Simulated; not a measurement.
A set of 12 reactions (ligand exchange), with CCSD(T)/CBS values in kJ/mol:

```csv
reaction,ΔE
`BCB(O)F` + HBr → `OB(F)Br` + `BC`,-53.9
`C[SiH2][Te][SiH3]` + `[NH2][AlH][SeH]` → `[SiH3][NH][AlH][SeH]` + `C[SiH2][TeH]`,10.9
`C[CH](F)[AlH2]` + `CCNC` → `CC[N](C)[AlH2]` + `CCF`,-128.8
`CC(O)O[SiH3]` + `[NH2][AlH][OH]` → `[OH][AlH][NH][SiH3]` + `CC(O)O`,24.0
`O[B](F)[GeH3]` + `C=N` → `C=NB(O)F` + GeH₄,-66.6
`[SiH3][SiH2][SnH3]` + `N=C([SiH3])S` → `N=C([SiH3])S[SiH3]` + `[SiH3][SnH3]`,-39.1
`C=C[Si](O)([SiH3])[SiH3]` + NH₃ → `C=C[Si](N)(O)[SiH3]` + SiH₄,-67.9
`C=C(C)[SiH2][SiH3]` + `OC1[SiH2]S1` → `[SiH3]OC1[SiH2]S1` + `C=C(C)[SiH3]`,-77.6
`[BH2][Ga]([BH2])[F]` + `[NH2][GaH2]` → `B[NH][GaH2]` + `[BH2][GaH][F]`,-145.7
`B[SiH2]CS` + `N[SiH2]F` → `B[SiH2]N[SiH2]F` + CH₃SH,-52.6
`C[SiH2]C` + CH₃OH → `CO[SiH2]C` + CH₄,-99.6
`N#[C][GeH3]` + `[SiH3]S` → `[SiH3][S][GeH3]` + `C#N`,-27.2
```

Gas-phase electronic energies from the program, PBE0-D4/def2-TZVP geometries. CBS: MP2 limit from def2 TZ/QZ plus the TZ coupled-cluster correction, frozen cores. This one scheme is used for every species. DFT in def2-TZVPP. B3LYP here is the variant with VWN-RPA as its local correlation; programs differ in this. Elements past krypton have def2 core potentials. For Br, Ga, Ge, Se, Sn, Te outer-core shells are correlated without core-valence functions, which leaves a few kJ/mol of doubt a bond. Scalar relativity is left out up to krypton. Each species was taken in one conformer, which may not be the lowest.

(1) Give the mean, mean absolute and largest difference (level minus CCSD(T)/CBS, kJ/mol) for: PBE-D4, r2SCAN-D4, PBE0-D4, B3LYP-D4, ωB97X-V, B2PLYP, PBE0, B3LYP, MP2/def2-TZVPP, SCS-MP2/def2-TZVPP, CCSD(T)/def2-TZVPP, MP2/def2-QZVPP, MP2/CBS(def2), CCSD/CBS(def2). (Best estimate.)

The largest T1 diagnostic in the set is 0.014, for `[NH2][GaH2]` (customary mark 0.02).

CCSD(T)/CBS is a level of theory with its own doubt, and the functionals carry their triple-zeta basis error, so these figures describe this set and don't rank the functionals.

Answers

(1) The calculation gave: 
```csv
level,mean,mean absolute,largest
PBE-D4,6.0,7.1,24.0
r2SCAN-D4,-0.3,3.2,-8.1
PBE0-D4,3.6,5.8,17.8
B3LYP-D4,-1.8,2.6,-9.7
ωB97X-V,-0.2,2.2,4.5
B2PLYP,-2.4,3.8,-8.2
PBE0,4.4,6.4,18.1
B3LYP,-0.1,4.5,-9.4
MP2/def2-TZVPP,-4.4,4.7,-11.2
SCS-MP2/def2-TZVPP,-4.8,5.7,-11.9
CCSD(T)/def2-TZVPP,-1.1,2.4,-6.1
MP2/def2-QZVPP,-4.0,4.6,-8.5
MP2/CBS(def2),-3.3,4.5,-7.8
CCSD/CBS(def2),-0.2,1.5,-3.1
```

Wall-clock times of runs on species here (2 to 16 atoms): PBE-D4/def2-TZVPP single point (48 runs), 0.3 to 5 s each on 2 to 4 threads, plus one NVIDIA H100 GPU for 2 of the runs; r2SCAN-D4/def2-TZVPP single point (48 runs), 0.6 to 9.5 s each on 2 to 4 threads, plus one NVIDIA H100 GPU for 2 of the runs; MP2/def2-QZVPP single point (36 runs), 3.7 to 43 s each on 2 to 4 threads, plus one NVIDIA H100 GPU for 2 of the runs; PBE0-D4/def2-TZVP vibrational analysis (43 runs), 1.7 s to 4.9 min each on 2 to 4 threads, plus one NVIDIA H100 GPU for one of the runs. They ran on various AMD EPYC, Arm Neoverse and Intel Xeon processors (where recorded). Some hosts and some GPUs were shared, and the program was a development build.
